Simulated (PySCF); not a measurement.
## How the functional moves excitation energies

Compound: CH3F3SeSi.
InChI=1S/CH3F3SeSi/c2-1(3,4)5-6/h6H3

Linear-response calculations in the def2-SVPD basis (PySCF; singlets by full response, triplets Tamm–Dancoff, core orbitals frozen in the response; HF means time-dependent Hartree–Fock). 'Strongest' is the level of largest summed f among the singlets computed (10 roots, of which the last may lack a degenerate partner); it can jump between rows when another state enters that window. S1 is the lowest singlet of each run and needn't be the same state throughout; f(S1) is that of one state. Isolated species at its PBE0-D3(BJ)/def2-SVP geometry, gas phase. The LDA/def2-SVPD calculation is non-relativistic and has no spin–orbit coupling, an omission that weighs most on selenium.

| functional | kind | S1 (eV) | f(S1) | strongest (eV) | T1 (eV) | HOMO (eV) | gap (eV) | ionisation energy, ΔSCF (eV) |
| --- | --- | --- | --- | --- | --- | --- | --- | --- |
| LDA | LDA | 4.70 | 0.004 | 7.25 | 4.31 | -6.44 | 4.48 | 9.67 |
| PBE | GGA | 4.75 | 0.004 | 7.26 | 4.28 | -6.31 | 4.56 | 9.46 |
| B3LYP | global hybrid, 20% exact exchange | 4.89 | 0.003 | 7.80 | 4.39 | -7.28 | 6.14 | 9.69 |
| PBE0 | global hybrid, 25% exact exchange | 5.00 | 0.003 | 7.96 | 4.45 | -7.52 | 6.61 | 9.65 |
| BHandHLYP | global hybrid, 50% exact exchange | 5.13 | 0.003 | 8.44 | 4.55 | -8.59 | 8.53 | 9.70 |
| CAM-B3LYP | range-separated hybrid | 4.97 | 0.002 | 8.18 | 4.43 | -8.82 | 8.90 | 9.77 |
| wB97X-D | range-separated hybrid | 5.02 | 0.002 | 8.25 | 4.53 | -9.35 | 10.16 | 9.72 |
| LC-wPBE | range-separated hybrid | 5.10 | 0.002 | 8.54 | 4.49 | -10.18 | 11.35 | 9.79 |
| HF | Hartree–Fock | 5.46 | 0.003 | 9.20 | 4.72 | -10.25 | 12.02 | not settled |

S1 runs from 4.70 eV (LDA) to 5.46 eV (HF), a spread of 0.76 eV, while the orbital gap spreads over 7.5 eV. Along PBE (0%), B3LYP (20%), PBE0 (25%), BHandHLYP (50%), HF (100%) S1 rises with the share of exact exchange. −ε(HOMO) comes closest to its own ΔSCF ionisation energy with wB97X-D (-0.36 eV) and misses most with LDA (-3.23 eV). 'Not settled' means that the ion's SCF failed to converge or may have ended in another state than the lowest.

Run times: 9 timed runs behind this (inputs of 9 atoms) took 19 to 77 s of wall time each (median 52 s), on one thread of Arm Neoverse V1. Among them: TDDFT HF/def2-SVPD, 19 s; TDDFT BHandHLYP/def2-SVPD, 47 s; TDDFT B3LYP/def2-SVPD, 48 s; TDDFT wB97X-D/def2-SVPD, 53 s; TDDFT LDA/def2-SVPD, 54 s; TDDFT PBE/def2-SVPD, 77 s. Each time covers all that its run computed. The hosts were shared with other jobs, which can slow a run.
